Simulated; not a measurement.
Geometry (Å), basis def2-QZVPPD:
```xyz
1

F      0.00000     0.00000     0.00000
```

Output of a run of the program:

```
Functional definition: HF
integrals: 0.00 GiB planned
77 factors; integrals over basis functions are off by at most 1.4e0 eV
157 factors; integrals over basis functions are off by at most 7.1e-1 eV
mean field: 0.07 GiB planned
mean field evaluation 1: about -2689.3564 eV, gradient 1.2e1 eV
mean field evaluation 2: about -2689.5797 eV, gradient 2.1e0 eV
mean field evaluation 4: about -2689.5937 eV, gradient 9.7e-2 eV
mean field evaluation 8: about -2689.5907 eV, gradient 8.1e-1 eV
mean field evaluation 16: about -2689.5938 eV, gradient 8.9e-5 eV
mean field evaluation 32: about -2689.5938 eV, gradient 4.4e-2 eV
mean field -2689.59376264 eV, -98.8407477049 hartree, gradient 7.4e-7 eV, S^2 2.005280; 5 other end points of the search recorded, 0 dependent functions left out
1 core orbitals not correlated
reference -2689.59376264 eV, -98.8407477049 hartree; 4, 2 occupied and 61, 63 virtual orbitals, 157 factors
second order -4.29061863 eV of doubles, -0.00000000 eV of singles
Total energy: -2693.88438127 eV, -98.9984250311 hartree
```

Write an input that produces this run.

Several could match; the one computed here: 
```yaml
crystal:
  periodic: [false, false, false]
  atoms:
    - {symbol: F, position_ang: [0.00000000, 0.00000000, 0.00000000]}
basis:
  gaussian:
    orbitals: def2-QZVPPD.json
    fitting: {mean_field: def2-universal-jkfit, correlation: def2-QZVPPD-RIFIT.json}
total_charge: 1
magnetization: {spin_polarized: true, initial_magnetization: 2}
correlation: {method: mp2, electrons: outside_noble_gas}
scf: {lower_state_search: full}
``` A basis named .json is the Basis Set Exchange file of that set.

Keys are those of the program.
